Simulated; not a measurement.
Reactions of `N[SiH2][SiH](O)F`.

Computed with an electronic-structure code on PBE0-D4/def2-TZVP structures; ΔE is electronic, products minus reactants. CCSD(T)/CBS adds triple-zeta CCSD(T) − MP2 to the extrapolated MP2 energy (def2 sets, frozen cores). This one scheme is used for every species. For Br, Ge outer-core shells are correlated without core-valence functions, which leaves a few kJ/mol of doubt a bond. Scalar relativity is left out up to krypton. One conformer a species, not always the lowest.

Order these by ΔE at CCSD(T)/CBS, lowest first. (An estimate is asked.)
A. `N[SiH2][SiH](O)F` + H₂ → `N[SiH2][SiH2]F` + H₂O
B. `N[SiH2][SiH](O)F` + `[SiH3]S` → `N[SiH2]S[SiH3]` + `O[SiH2]F`
C. `N[SiH2][SiH](O)F` + `F[CH2][AlH2]` → `N[SiH2]CF` + `O[SiH](F)[AlH2]`
D. `N[SiH2][SiH](O)F` + HBr → `O[SiH](F)[SiH2]Br` + NH₃
E. `N[SiH2][SiH](O)F` → `N[SiH3]` + `O[Si]F`
F. `N[SiH2][SiH](O)F` + `FC1([SiH3])C=C1` → `O[SiH](F)[SiH2][SiH3]` + `NC1(F)C=C1`
G. `N[SiH2][SiH](O)F` + `OC(F)[O][GeH3]` → `O[C@@H](F)[Si@H](O)F` + `N[SiH2][O][GeH3]`
H. `N[SiH2][SiH](O)F` + `[NH2][GeH2][CH2][SiH3]` → `N[SiH2][SiH](F)[SiH3]` + `[NH2][GeH2][CH2]O`

G (-131.1 kJ/mol), B (-93.4 kJ/mol), D (-58.9 kJ/mol), C (-9.9 kJ/mol), F (+61.6 kJ/mol), A (+87.8 kJ/mol), E (+120.0 kJ/mol), H (+220.9 kJ/mol).

Largest T1 diagnostic: 0.015, for `O[Si]F`.

Wall-clock times of runs on species here (2 to 13 atoms): PBE0-D4/def2-TZVP relaxation (24 runs), 0.15 to 70 s each; PBE0-D4/def2-TZVP vibrational analysis (16 runs), 0.15 s to 3 min each. They ran on 2 to 4 threads of various AMD EPYC, Arm Neoverse and Intel Xeon processors (where recorded). Some hosts were shared, and the program was a development build.
